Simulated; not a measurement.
Values are calculated unless marked as measured or tabulated.
Removal energies from the mendelevium ion Md6+, [Rn] 5f9, by Delta-SCF beside the eigenvalue of the level emptied. Level of theory: scalar-relativistic Kohn-Sham, LDA (Slater exchange, Perdew-Wang correlation), spin-polarised, spherical densities, finite nucleus; Fermi nuclear charge, rms radius of each element as measured or else 0.836 A^(1/3) + 0.57 fm (a radial shooting solver on a logarithmic mesh with Libxc functionals). Open shells are filled with parallel spins first.

[
 {"removed from": "5f", "final configuration": "[Rn] 5f8", "Delta-SCF (eV)": "98.795", "-eigenvalue (eV)": "88.882"},
 {"removed from": "6p", "final configuration": "[Hg] 5f9 6p5", "Delta-SCF (eV)": "107.29", "-eigenvalue (eV)": "99.909"},
 {"removed from": "6s", "final configuration": "[Xe] 4f14 5d10 5f9 6s1 6p6", "Delta-SCF (eV)": "150.33", "-eigenvalue (eV)": "141.85"},
 {"removed from": "5d", "final configuration": "[Xe] 4f14 5d9 5f9 6s2 6p6", "Delta-SCF (eV)": "240.72", "-eigenvalue (eV)": "229.50"}
]

Timing: 5 timed runs behind this needed 0.3 to 0.31 s of wall time each (median 0.3 s), on one thread (processor not recorded).
